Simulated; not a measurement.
What each rung costs, and what it gives

Saddle point of CH4Cl3Ga, closed shell (GaCl₃ ([Cl][Ga]([Cl])[Cl]) + CH₄ → CH₃Cl₂Ga ([CH3][Ga]([Cl])[Cl]) + HCl; bonds formed: Ga1–C6, Cl2–H5; bonds broken: Ga1–Cl2, H5–C6), PBE0-D4/def2-TZVP structure:

Ga1  (-0.661, -0.270, -0.785)
Cl2  (1.079, 1.162, -1.653)
Cl3  (-0.452, -2.208, -1.649)
Cl4  (-2.534, 0.741, -0.910)
H5  (0.904, 0.672, -0.227)
C6  (0.328, -0.010, 1.018)
H7  (1.297, 0.459, 1.248)
H8  (-0.409, 0.505, 1.634)
H9  (0.448, -1.051, 1.324)
(Å)

Barriers are electronic and count from the start structure reached by relaxing down the imaginary mode.

Program: an electronic-structure code. Basis: as named in each row. Cores are frozen in the correlated methods. Filled d shells of the heavier atoms are correlated. The def2 sets are not built for correlating such inner shells, so the correlated values are less sure here. B3LYP uses VWN-RPA correlation. Extrapolation: Hartree–Fock as exp(−7.88 √X), correlation as X^−2.97.

Times are rough, for one single point on 8 threads of a shared host (Arm Neoverse V2).

The estimate by CCSD(T) at an estimated basis limit (MP2 extrapolated from triple and quadruple zeta, plus CCSD(T) − MP2 in triple zeta) is 1.854 eV.

```json
{"method": "HF", "basis": "STO-3G", "time (s)": "under 1", "barrier (eV)": "3.362", "method less estimate": "1.508"}
{"method": "SPW92", "basis": "def2-SVP", "time (s)": "under 1", "barrier (eV)": "1.178", "method less estimate": "-0.676"}
{"method": "PBE-D4", "basis": "STO-3G", "time (s)": "under 1", "barrier (eV)": "2.385", "method less estimate": "0.531"}
{"method": "PBE-D4", "basis": "def2-SVP", "time (s)": "under 1", "barrier (eV)": "1.522", "method less estimate": "-0.332"}
{"method": "B3LYP-D4", "basis": "6-31G", "time (s)": "under 1", "barrier (eV)": "1.886", "method less estimate": "0.032"}
{"method": "SPW92", "basis": "def2-TZVPP", "time (s)": "under 1", "barrier (eV)": "1.216", "method less estimate": "-0.638"}
{"method": "PBE0-D4", "basis": "def2-SVP", "time (s)": "under 1", "barrier (eV)": "1.671", "method less estimate": "-0.183"}
{"method": "PBE-D4", "basis": "def2-TZVPP", "time (s)": "1", "barrier (eV)": "1.566", "method less estimate": "-0.288"}
{"method": "BLYP-D4", "basis": "def2-TZVPP", "time (s)": "1", "barrier (eV)": "1.794", "method less estimate": "-0.060"}
{"method": "B3LYP-D4", "basis": "def2-TZVPP", "time (s)": "2", "barrier (eV)": "1.887", "method less estimate": "0.033"}
{"method": "BHLYP-D4", "basis": "def2-TZVPP", "time (s)": "2", "barrier (eV)": "2.075", "method less estimate": "0.221"}
{"method": "CAM-B3LYP-D4", "basis": "def2-TZVPP", "time (s)": "3", "barrier (eV)": "1.913", "method less estimate": "0.059"}
{"method": "PBE0-D4", "basis": "def2-TZVPP", "time (s)": "3", "barrier (eV)": "1.704", "method less estimate": "-0.150"}
{"method": "r2SCAN-D4", "basis": "def2-TZVPP", "time (s)": "3", "barrier (eV)": "1.678", "method less estimate": "-0.176"}
{"method": "RPA on PBE", "basis": "def2-TZVPP", "time (s)": "3", "barrier (eV)": "1.876", "method less estimate": "0.022"}
{"method": "wB97M-V", "basis": "def2-SVP", "time (s)": "4", "barrier (eV)": "1.796", "method less estimate": "-0.058"}
{"method": "B2PLYP", "basis": "def2-TZVPP", "time (s)": "4", "barrier (eV)": "1.923", "method less estimate": "0.069"}
{"method": "r2SCAN0-D4", "basis": "def2-TZVPP", "time (s)": "4", "barrier (eV)": "1.776", "method less estimate": "-0.078"}
{"method": "PBE-QIDH", "basis": "def2-TZVPP", "time (s)": "4", "barrier (eV)": "1.805", "method less estimate": "-0.049"}
{"method": "CCSD(T)", "basis": "def2-SVP", "time (s)": "4", "barrier (eV)": "2.077", "method less estimate": "0.223"}
{"method": "wB97X-V", "basis": "def2-TZVPP", "time (s)": "6", "barrier (eV)": "1.902", "method less estimate": "0.048"}
{"method": "B97M-V", "basis": "def2-TZVPP", "time (s)": "6", "barrier (eV)": "1.911", "method less estimate": "0.057"}
{"method": "wB97M-V", "basis": "def2-TZVPP", "time (s)": "6", "barrier (eV)": "1.866", "method less estimate": "0.012"}
{"method": "MP2", "basis": "def2-QZVPP", "time (s)": "14", "barrier (eV)": "1.790", "method less estimate": "-0.064"}
{"method": "CCSD(T)", "basis": "def2-TZVPP", "time (s)": "140", "barrier (eV)": "1.886", "method less estimate": "0.032"}
```

All methods are single points on the PBE0-D4 structures.

The T1 diagnostic stays at or below 0.011.

Labels in which every atom is bracketed show which atoms are joined, not bond orders.
